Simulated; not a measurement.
CaF, charge +1, singlet, geometry from GFN2-xTB (such geometries of metal compounds can be far from the true shape).

The program was given this input:
Input:
```yaml
crystal:
  periodic: [false, false, false]
  atoms:
    - {symbol: Ca, position_ang: [-0.00000000, -0.00000000, -0.61305209]}
    - {symbol: F, position_ang: [0.00000000, 0.00000000, 1.36233797]}
basis:
  gaussian:
    orbitals: cc-pVDZ
hamiltonian:
  xc: {name: wB97X}
total_charge: 1
```

Task: What does this run give for the number of basis functions, total energy?

Result: 
```json
{
  "number_of_basis_functions": "41",
  "total_energy": "-777.2592 Eh"
}
```
